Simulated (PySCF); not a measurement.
C2HCl2, SMILES Cl[C]=CCl (connectivity only; charge and spin as stated), charge +1, multiplicity 1. Atoms are numbered in the order given.

```xyz
5

Cl    -0.1970    -2.0499     0.0000
C      0.3401    -0.5758     0.0000
C      0.7743     0.6506     0.0000
Cl    -0.3059     1.9745     0.0000
H      1.8642     0.8341     0.0000
```
Charge +1, spin multiplicity 1.

Coordinates come from a B3LYP-D3(BJ)/def2-SVP optimisation. The multiplicity is an assumed one; other spin states were not compared. The isomer is the one that the SMILES or the coordinates give; other isomers of the formula were not compared.

The numbers are results of B3LYP/pcSseg-2 in PySCF, not measurements.

GIAO shieldings, no solvent; atoms alike by connectivity are averaged. δ = σ(ref) − σ: ³⁵Cl against HCl (σ = 930.0 ppm); ¹³C against TMS (σ = 181.3 ppm); ¹H against TMS (σ = 31.68 ppm), references at their B3LYP-D3(BJ)/def2-TZVP geometries, non-relativistic (without spin–orbit terms, shifts of atoms bonded to Cl or Br come out too high).

Computed chemical shifts:
```
nucleus  atoms  count  δ (ppm)
-------  -----  -----  -------
³⁵Cl       Cl1      1    920.3
³⁵Cl       Cl4      1    136.4
¹³C         C2      1    459.1
¹³C         C3      1    109.7
¹H          H5      1    10.65
```
